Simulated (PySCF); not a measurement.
Isomers of C7H11OP.

All values: PBE0/pcSseg-1 (PySCF) at PBE0-D3(BJ)/def2-SVP geometries, gas phase, one conformer each.

Question: Rank by HOMO–LUMO gap, highest first.
A. `[CH2:1]=[CH:2][P@@:3]1(=[O:4])[CH:5]=[C:6]([CH3:7])[CH2:8][CH2:9]1` with C1–C2–P3–O4 1°, C2–P3–C5–C6 98°, C5–C6–C8–C9 14°, C6–C8–C9–P3 -20°, C2–P3–C9–C8 -90°
B. `[CH3:1][CH2:2][CH2:3][PH:4][c:5]1[cH:6][cH:7][cH:8][o:9]1` with C1–C2–C3–P4 64°, C2–C3–P4–C5 173°, C3–P4–C5–C6 -94°
C. `CC(C)(C)C1=CP=CO1`
D. `[CH3:1][C:2]#[C:3][P:4]([CH2:5][CH3:6])[C:7]([CH3:8])=[O:9]` with C3–P4–C5–C6 -74°, C3–P4–C7–C8 46°
E. `[CH2:1]=[CH:2][P@:3]1(=[O:4])[CH2:5][CH:6]=[C:7]([CH3:8])[CH2:9]1` with C1–C2–P3–O4 1°, C2–P3–C5–C6 -84°, P3–C5–C6–C7 -17°, C6–C7–C9–P3 17°, C2–P3–C9–C7 84°
F. `[CH3:1][C:2](=[O:3])[CH2:4][P:5]1[CH2:6][CH:7]=[CH:8][CH2:9]1` with C1–C2–C4–P5 -88°, C2–C4–P5–C6 -169°, C4–P5–C6–C7 84°, P5–C6–C7–C8 10°, C7–C8–C9–P5 -10°, C4–P5–C9–C8 -85°

Answer: E (6.63 eV), A (6.50 eV), F (6.34 eV), B (6.21 eV), C (5.92 eV), D (5.60 eV).

Question: Rank by the highest IAO charge on any atom, lowest value first.
A. `[CH3:1][C:2]#[C:3][P:4]([CH2:5][CH3:6])[C:7]([CH3:8])=[O:9]` with C3–P4–C5–C6 -74°, C3–P4–C7–C8 46°
B. `[CH3:1][C:2](=[O:3])[CH2:4][P:5]1[CH2:6][CH:7]=[CH:8][CH2:9]1` with C1–C2–C4–P5 -88°, C2–C4–P5–C6 -169°, C4–P5–C6–C7 84°, P5–C6–C7–C8 10°, C7–C8–C9–P5 -10°, C4–P5–C9–C8 -85°
C. `[CH3:1][CH2:2][CH2:3][PH:4][c:5]1[cH:6][cH:7][cH:8][o:9]1` with C1–C2–C3–P4 64°, C2–C3–P4–C5 173°, C3–P4–C5–C6 -94°
D. `[CH3:1][c:2]1[p:3][cH:4][o:5][c:6]1[CH:7]([CH3:8])[CH3:9]` with O5–C6–C7–C8 63°
E. `[CH3:1][O:2][c:3]1[cH:4][c:5]([CH3:6])[pH:7][c:8]1[CH3:9]` with C1–O2–C3–C4 3°
F. `[CH2:1]=[CH:2][P@@:3]1(=[O:4])[CH:5]=[C:6]([CH3:7])[CH2:8][CH2:9]1` with C1–C2–P3–O4 1°, C2–P3–C5–C6 98°, C5–C6–C8–C9 14°, C6–C8–C9–P3 -20°, C2–P3–C9–C8 -90°

Answer: D (+0.262 e), C (+0.361 e), E (+0.389 e), B (+0.469 e), A (+0.503 e), F (+1.505 e).

Question: Rank by the highest Hirshfeld charge on any atom, highest value first.
A. `[CH3:1][O:2][c:3]1[cH:4][c:5]([CH3:6])[pH:7][c:8]1[CH3:9]` with C1–O2–C3–C4 3°
B. `[CH3:1][CH2:2][CH2:3][PH:4][c:5]1[cH:6][cH:7][cH:8][o:9]1` with C1–C2–C3–P4 64°, C2–C3–P4–C5 173°, C3–P4–C5–C6 -94°
C. `CC(c1cpco1)(C)C`
D. `[CH2:1]=[CH:2][P@:3]1(=[O:4])[CH2:5][CH:6]=[C:7]([CH3:8])[CH2:9]1` with C1–C2–P3–O4 1°, C2–P3–C5–C6 -84°, P3–C5–C6–C7 -17°, C6–C7–C9–P3 17°, C2–P3–C9–C7 84°
E. `[CH2:1]=[CH:2][P@@:3]1(=[O:4])[CH:5]=[C:6]([CH3:7])[CH2:8][CH2:9]1` with C1–C2–P3–O4 1°, C2–P3–C5–C6 98°, C5–C6–C8–C9 14°, C6–C8–C9–P3 -20°, C2–P3–C9–C8 -90°
F. `[CH3:1][C:2](=[O:3])[CH2:4][P:5]1[CH2:6][CH:7]=[CH:8][CH2:9]1` with C1–C2–C4–P5 -88°, C2–C4–P5–C6 -169°, C4–P5–C6–C7 84°, P5–C6–C7–C8 10°, C7–C8–C9–P5 -10°, C4–P5–C9–C8 -85°

Answer: D (+0.428 e), E (+0.411 e), F (+0.165 e), B (+0.120 e), A (+0.110 e), C (+0.075 e).

All values together:

```tsv
SMILES	μ (D)	HOMO (eV)	LUMO (eV)	lowest IAO charge (e)	highest IAO charge (e)	lowest Hirshfeld charge (e)	highest Hirshfeld charge (e)
CCCPc1ccco1	1.62	-6.31	-0.10	-0.423 (C)	+0.361 (P)	-0.118 (C)	+0.120 (P)
COc1cc(C)[pH]c1C	2.15	-5.68	-0.84	-0.414 (C)	+0.389 (P)	-0.125 (C)	+0.110 (P)
Cc1pcoc1C(C)C	1.88	-6.53	-0.66	-0.414 (C)	+0.262 (P)	-0.118 (C)	+0.066 (C)
C=C[P@]1(=O)CC=C(C)C1	4.16	-7.23	-0.60	-0.907 (O)	+1.506 (P)	-0.405 (O)	+0.428 (P)
CC#CP(CC)C(C)=O	3.31	-6.34	-0.74	-0.467 (C)	+0.503 (P)	-0.220 (O)	+0.161 (P)
CC(=O)CP1CC=CC1	2.48	-6.93	-0.59	-0.487 (C)	+0.469 (P)	-0.234 (O)	+0.165 (C)
C=C[P@@]1(=O)C=C(C)CC1	4.91	-7.31	-0.81	-0.913 (O)	+1.505 (P)	-0.408 (O)	+0.411 (P)
CC(C)(C)c1cpco1	1.87	-6.66	-0.74	-0.435 (C)	+0.284 (P)	-0.148 (C)	+0.075 (C)
```

Conformers: `[CH3:1][CH2:2][CH2:3][PH:4][c:5]1[cH:6][cH:7][cH:8][o:9]1` with C1–C2–C3–P4 64°, C2–C3–P4–C5 173°, C3–P4–C5–C6 -94°; `[CH3:1][O:2][c:3]1[cH:4][c:5]([CH3:6])[pH:7][c:8]1[CH3:9]` with C1–O2–C3–C4 3°; `[CH3:1][c:2]1[p:3][cH:4][o:5][c:6]1[CH:7]([CH3:8])[CH3:9]` with O5–C6–C7–C8 63°; `[CH2:1]=[CH:2][P@:3]1(=[O:4])[CH2:5][CH:6]=[C:7]([CH3:8])[CH2:9]1` with C1–C2–P3–O4 1°, C2–P3–C5–C6 -84°, P3–C5–C6–C7 -17°, C6–C7–C9–P3 17°, C2–P3–C9–C7 84°; `[CH3:1][C:2]#[C:3][P:4]([CH2:5][CH3:6])[C:7]([CH3:8])=[O:9]` with C3–P4–C5–C6 -74°, C3–P4–C7–C8 46°; `[CH3:1][C:2](=[O:3])[CH2:4][P:5]1[CH2:6][CH:7]=[CH:8][CH2:9]1` with C1–C2–C4–P5 -88°, C2–C4–P5–C6 -169°, C4–P5–C6–C7 84°, P5–C6–C7–C8 10°, C7–C8–C9–P5 -10°, C4–P5–C9–C8 -85°; `[CH2:1]=[CH:2][P@@:3]1(=[O:4])[CH:5]=[C:6]([CH3:7])[CH2:8][CH2:9]1` with C1–C2–P3–O4 1°, C2–P3–C5–C6 98°, C5–C6–C8–C9 14°, C6–C8–C9–P3 -20°, C2–P3–C9–C8 -90°.

Timing: 8 timed runs behind this (PBE0/pcSseg-1 NMR shielding; inputs of 20 atoms) needed 35 to 77 s of wall time each (median 42 s), on one thread of various Arm Neoverse and Intel Xeon processors. The hosts were shared, so the times are rough.
